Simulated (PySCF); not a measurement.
# A series of derivatives of C=C1C[SiH2]1

Parent skeleton `[CH2:1]=[C:2]1[CH2:3][SiH2:4]1`; one hydrogen on atom 3 is replaced by X. Hydrogens on one atom are averaged.

- coordinates at the GFN2-xTB level
- NMR shieldings at PBE0/pcSseg-1/GIAO
- program: PySCF 2.14.0 with density-fitted response routines
- no solvent model, one conformer, relativity neglected, rapidly exchanging positions averaged

Chemical shifts δ = σref − σ; TMS for 13C (σ = 186.93 ppm), 29Si (σ = 349.16 ppm), 1H (σ = 31.72 ppm), all at this level.

Parent (X = H): C1 133.3, C2 144.7, C3 2.4, Si4 -145.0, H(C1) 6.71, H(C3) 1.20, H(Si4) 3.21 ppm. Effects are Δδ = δ(X) − δ(H), positive for deshielding.

**Question.** Order these by the shift of H(Si4), most shielded first.
A. X = CH2F
B. X = NMe2
C. X = CHO
D. X = OCHO

**Answer.** B (-0.06 ppm), A (+0.08 ppm), C (+0.23 ppm), D (+0.38 ppm).

**Question.** Order these by the shift of C2, most shielded first.
A. X = NMe2
B. X = OCHO
C. X = propynyl
D. X = CONH2
E. X = N-pyrrolyl

**Answer.** B (-1.8 ppm), E (+0.4 ppm), C (+2.2 ppm), D (+4.4 ppm), A (+7.0 ppm).

**Question.** Order these by the shift of H(C1), most shielded first.
A. X = N-pyrrolyl
B. X = CHO
C. X = CH2OCH3
D. X = N(SiH3)2

**Answer.** C (-0.17 ppm), D (+0.08 ppm), B (+0.20 ppm), A (+0.36 ppm).

Time and hardware: 10 timed runs behind this (PBE0/pcSseg-1 NMR shielding; inputs of 10 to 18 atoms) needed 12 to 64 s of wall time each (median 34 s), on one thread of Arm Neoverse N1 or Arm Neoverse V1. The hosts were shared, so the times are rough.
